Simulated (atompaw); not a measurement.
Ra (Z = 88): PAW (atompaw) pseudisation with PBEsol, scalar-relativistic reference atom.

The input file (atompaw 4.2.0.5):

```
Ra 88
GGA-PBESOL scalarrelativistic loggrid 2001 logderivrange -2 5 176
7 7 6 4 0 0
7 1 0
6 2 0
0 0 0
c
c
c
c
c
c
v
c
c
c
c
c
v
c
c
c
v
c
2
3.00 2.90 2.50 2.50
y
1.2
n
y
2.95
n
y
2.25
n
custom polynom gramschmidtortho sinc
3 0 troulliermartins
3.00
3.00
3.00
3.00
3.00
3.00
PWSCFOUT
UPFDX 0.0125d0 UPFXMIN -7.d0 UPFZMESH 88.d0
END
```

Command:

```bash
atompaw < Ra.input > Ra.log
```

Output (summary file):

```
Completed calculations for Ra (AE)

 Exchange-correlation type: GGA, Perdew-Burke-Ernzerhof modified (PBEsol)

 Radial integration grid is logarithmic
 r0 =   7.8597703E-05 h =   6.9165979E-03   n =      2001 rmax =   8.0000000E+01

 Scalar relativistic calculation

 AEatom converged in  38 iterations
   nz     =  88.00
   delta  =       3.259495640978E-15

 All Electron Orbital energies:
  n  l      occupancy      energy
  1  0      2.0000000E+00 -7.6592773E+03
  2  0      2.0000000E+00 -1.4076140E+03
  3  0      2.0000000E+00 -3.4915058E+02
  4  0      2.0000000E+00 -8.5631815E+01
  5  0      2.0000000E+00 -1.7818938E+01
  6  0      2.0000000E+00 -2.5745730E+00
  7  0      2.0000000E+00 -2.4307309E-01
  2  1      6.0000000E+00 -1.1855877E+03
  3  1      6.0000000E+00 -2.8681214E+02
  4  1      6.0000000E+00 -6.5244096E+01
  5  1      6.0000000E+00 -1.1727552E+01
  6  1      6.0000000E+00 -1.2203667E+00
  7  1      0.0000000E+00 -7.2707902E-02
  3  2      1.0000000E+01 -2.2913420E+02
  4  2      1.0000000E+01 -4.3518597E+01
  5  2      1.0000000E+01 -5.0847924E+00
  6  2      0.0000000E+00 -9.7536619E-02
  4  3      1.4000000E+01 -2.0031192E+01

 Total energy
   Total                    :   -49936.01433833535702

 ---
 Completed calculations for Ra (SC)

 Exchange-correlation type: GGA, Perdew-Burke-Ernzerhof modified (PBEsol)

 Radial integration grid is logarithmic
 r0 =   7.8597703E-05 h =   6.9165979E-03   n =      2001 rmax =   8.0000000E+01

 Scalar relativistic calculation

 SCatom converged in   6 iterations
   nz     =  88.00
   delta  =       1.198971044072E-17

 Valence Electron Orbital energies:
  n  l      occupancy      energy
   7  0      2.0000000E+00 -2.4307309E-01
   7  1      0.0000000E+00 -7.2707902E-02
   6  2      0.0000000E+00 -9.7536619E-02

 Total energy
   Total                    :   -49936.01433833447663
   Valence                  :     -860.38455104114280

 PAW parameters:
       lmax =            2
         rc =    3.0148020275862750
        irc =         1527
   rc_shape =    2.9123207120579608
    rc_vloc =    2.5012251469868980
    rc_core =    2.5012251469868980
   Vloc: Norm-conserving Troullier-Martins with l= 3;e=   0.0000E+00
   Projector type: polynomial pseudization + Gram-Schmidt ortho.
   Sinc^2 compensation charge shape zeroed at   2.9123E+00

 Number of basis functions     6
 No.   n  nodes  l      Energy         Cp coeff         Occ
  1    7    6    0   -0.2430731E+00  0.1000000E+01  0.2000000E+01
  2  999    7    0    0.1200000E+01  0.2325392E-01  0.0000000E+00
  3    7    5    1   -0.7270790E-01  0.1000000E+01  0.0000000E+00
  4  999    6    1    0.2950000E+01  0.2581197E+00  0.0000000E+00
  5    6    3    2   -0.9753662E-01  0.1000000E+01  0.0000000E+00
  6  999    4    2    0.2250000E+01  0.7975779E-01  0.0000000E+00

 Eigenvalues of overlap operator (in the basis of projectors):
    1        8.32358479E-02
    2        1.70702751E-01
    3        3.68785707E-01
    4        8.99724533E+00
    5        3.41581668E+01
    6        1.06312263E+02

 Orbital leakage outside PAW augmentation regions
   orb  is_core?  %out_of_sphere
   1 0    T           0.00
   2 0    T           0.00
   3 0    T           0.00
   4 0    T           0.00
   5 0    T           0.00
   6 0    T           1.90
   7 0    F          88.41
   2 1    T           0.00
   3 1    T          -0.00
   4 1    T           0.00
   5 1    T           0.00
   6 1    T          10.58
   7 1    F          96.62
   3 2    T           0.00
   4 2    T           0.00
   5 2    T           0.01
   6 2    F          71.07
   4 3    T           0.00

 Summary of PAW energies
   Total valence energy     :   -860.38454996752296
   Smooth energy            :     -2.86596037277525
   One center               :   -857.51858959474771
   Smooth kinetic           :      0.83077166785248
   Vloc energy              :     -1.27609832503325
   Smooth exch-corr         :     -8.02023181672633
   One-center xc            :   -851.96391780949500
```

Note: ghost states, extra bound levels that the all-electron valence spectrum of the same l lacks: s at -36.3 eV, p at -16.9 eV. A true bound ghost makes a file unfit for plane-wave use.

The run took about 21 s on one core of a shared server CPU.
